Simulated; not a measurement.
Program: an electronic-structure code. Geometries: PBE0-D4/def2-TZVP. ΔE: electronic, gas phase. CCSD(T)/CBS adds triple-zeta CCSD(T) − MP2 to the extrapolated MP2 energy (def2 sets, frozen cores). This one scheme is used for every species. DFT in def2-TZVPP. B3LYP here is the variant with VWN-RPA as its local correlation; programs differ in this. Each species was taken in one conformer, which may not be the lowest.

`C[SiH2]OB(N)F` + HCl → `NB(F)Cl` + `C[SiH2]O`  (ligand exchange at a B–O bond)

`C[SiH2]OB(N)F`:

Cartesian coordinates in Å:
```
C -0.369 -2.253 -0.806
Si -1.019 -0.642 -0.149
O 0.280 0.349 0.108
B 0.388 1.623 0.569
N 1.630 2.255 0.698
F -0.723 2.302 0.910
H 0.313 -2.718 -0.091
H 0.168 -2.101 -1.745
H -1.192 -2.947 -0.993
H -1.943 -0.009 -1.127
H -1.746 -0.851 1.131
H 1.723 3.194 1.037
H 2.489 1.797 0.459
```

HCl:

Z-matrix (Å, degrees):
```
Cl
H 1 1.279
```

`NB(F)Cl`:

Cartesian coordinates in Å:
```
N -0.323 -0.299 0.646
B 0.161 0.205 -0.552
F -0.574 0.147 -1.657
Cl 1.764 0.938 -0.655
H 0.205 -0.272 1.499
H -1.234 -0.718 0.718
```

`C[SiH2]O`:

Cartesian coordinates in Å:
```
C -0.594 0.819 -0.594
Si 0.623 -0.185 0.397
O -0.060 -1.533 1.064
H -0.114 1.723 -0.979
H -1.444 1.121 0.022
H -0.975 0.255 -1.450
H 1.130 0.598 1.550
H 1.767 -0.563 -0.483
H -0.332 -2.235 0.472
```

```
             level  ΔE (eV)
         r2SCAN-D4     0.42
          B3LYP-D4     0.47
           ωB97M-V     0.44
     HF/def2-TZVPP     0.57
    MP2/def2-TZVPP     0.42
SCS-MP2/def2-TZVPP     0.45
   CCSD/def2-TZVPP     0.50
CCSD(T)/def2-TZVPP     0.47
```

**Question.** What does CCSD(T)/CBS give? (An estimate is asked.)

**Answer.** The calculation gave: +0.46 eV. The listed levels differ from it by -0.04, 0.01, -0.02, 0.11, -0.04, -0.01, 0.04, 0.01 eV.

Largest T1 diagnostic among the species: 0.011.

In def2-TZVPP, CCSD(T) changes the Hartree–Fock value by −0.09 eV (the triples alone add −0.02 eV) and MP2 changes it by −0.15 eV. From PBE to PBE0 (25 % exact exchange), in def2-TZVPP and without D4, ΔE moves by +0.05 eV.

CCSD(T)/CBS has its own doubt, a few kJ/mol and more with outer-core shells, so smaller differences from it don't rank the levels.

Wall times of runs on species here (2 to 13 atoms): PBE0-D4/def2-TZVPP single point (4 runs), 0.2 to 2.8 s each on 2 threads, plus one NVIDIA H100 GPU for one of the runs; r2SCAN-D4/def2-TZVPP single point (4 runs), 0.6 to 7.5 s each on 2 threads, plus one NVIDIA H100 GPU for one of the runs; PBE0-D4/def2-TZVP relaxation (4 runs), 0.65 to 27 s each on 2 threads, plus one NVIDIA H100 GPU for one of the runs; PBE0-D4/def2-TZVP vibrational analysis (3 runs), 1.5 s to 2.1 min each on 2 threads. The processor was AMD EPYC 7R13 (where recorded). Some hosts and some GPUs were shared with other jobs. The program was a development build.
